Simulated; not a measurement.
Reaction (substitution at a C–O bond): `BCOC` + `C=C(O)C=N` → `C=C(C=N)OC` + `BCO`

Computed with an electronic-structure code on PBE0-D4/def2-TZVP structures; ΔE is electronic, products minus reactants. CBS: MP2 limit from def2 TZ/QZ plus the TZ coupled-cluster correction, frozen cores. DFT in def2-TZVPP. HSE06 is defined as in plane-wave codes. One conformer a species, not always the lowest. Close contacts that the SMILES don't draw, and that count in the energies: O···B 1.68 Å in `BCO`.

| level | ΔE (kJ/mol) |
| --- | --- |
| PBE0-D4 | 43.9 |
| HSE06 | 46.0 |
| HF/def2-TZVPP | 65.2 |
| CCSD/CBS(def2) | 42.4 |

Question: What does CCSD(T)/CBS give? (Estimate.)

Answer: Computed: +37.9 kJ/mol. The listed levels differ from it by 6.0, 8.1, 27.3, 4.5 kJ/mol.

Largest T1 diagnostic among the species: 0.013.

At CCSD(T), def2-SVP lies −6.3 kJ/mol from the extrapolated value and def2-TZVPP −4.0 kJ/mol. From BLYP to BHLYP (50 % exact exchange), in def2-TZVPP and without D4, ΔE moves by +3.6 kJ/mol.

CCSD(T)/CBS has its own doubt, a few kJ/mol and more with outer-core shells, so smaller differences from it don't rank the levels.

Wall-clock times of runs on species here (8 to 13 atoms): PBE0-D4/def2-TZVPP single point (4 runs), 1.6 to 3.3 s each; PBE0-D4/def2-TZVP vibrational analysis (4 runs), 49 s to 3.8 min each. They ran on 2 to 4 threads of Arm Neoverse V1 or Arm Neoverse V2. The hosts were shared with other jobs. The program was a development build.
